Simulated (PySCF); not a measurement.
C2H6N (SMILES C[N]C), doublet, geometry from GFN2-xTB; R2SCAN/6-31G (PySCF).

Starting point, a job that works:

The PySCF input:
```python
from pyscf import gto, scf, dft

mol = gto.M(
    atom='''
C     1.21038693   -0.06406637   -0.15447247
N    -0.03444764    0.29146863   -0.69345432
C    -1.17764586    0.09419832    0.09441112
H     1.69188543   -0.78651789   -0.82594247
H     1.17367087   -0.48123491    0.86338227
H     1.86282087    0.81854994   -0.16149219
H    -0.98869500   -0.34877932    1.08415297
H    -1.88247399   -0.53875757   -0.45942133
H    -1.68933161    1.05710944    0.22084392
''',
    basis='6-31g',
    spin=1,
    verbose=4,
)

mf = dft.UKS(mol)
mf.xc = 'r2scan'
mf.kernel()
```

It converges to -134.37300 Eh.

Edit:
```diff
-H     1.17367087   -0.48123491    0.86338227
+H     1.17367087   -0.48123491
```

**Question.** Predict the outcome of the edited job.

**Answer.** The z coordinate of atom 5 was lost. The program stops before any SCF cycle: `ValueError: Coordinates error in H     1.17367087   -0.48123491`.

Edit:
```diff
 mf.xc = 'r2scan'
+mf.grids.level = 0
 mf.kernel()
```

**Question.** Predict the outcome of the edited job.

**Answer.** grids.level = 0 is too coarse. The run ends without an error, but with the wrong result: -134.37401 Eh against -134.37300 Eh for the correct input (-0.63 kcal/mol). Signs: electrons on the grid 25.016 in place of 25.000.

Edit:
```diff
+H     1.17367087   -0.48123491    0.86338227
```

**Question.** What does the program do after this edit?

**Answer.** The line of atom 5 was pasted twice. The program stops before any SCF cycle: `RuntimeError: Electron number 26 and spin 1 are not consistent`.

Edit:
```diff
     atom='''
-C     1.21038693   -0.06406637   -0.15447247
-N    -0.03444764    0.29146863   -0.69345432
-C    -1.17764586    0.09419832    0.09441112
-H     1.69188543   -0.78651789   -0.82594247
-H     1.17367087   -0.48123491    0.86338227
-H     1.86282087    0.81854994   -0.16149219
-H    -0.98869500   -0.34877932    1.08415297
-H    -1.88247399   -0.53875757   -0.45942133
-H    -1.68933161    1.05710944    0.22084392
+C     2.28729980   -0.12106789   -0.29191066
+N    -0.06509661    0.55079588   -1.31043874
+C    -2.22542815    0.17800903    0.17841116
+H     3.19720010   -1.48630340   -1.56080506
+H     2.21791650   -0.90940218    1.63155603
+H     3.52022126    1.54683521   -0.30517601
+H    -1.86836277   -0.65909739    2.04875219
+H    -3.55736028   -1.01810425   -0.86818049
+H    -3.19237408    1.99764733    0.41733453
 ''',
```

**Question.** What does the program do after this edit?

**Answer.** Coordinates in bohr were typed where the program reads ångström. The run doesn't converge: `SCF not converged.`.
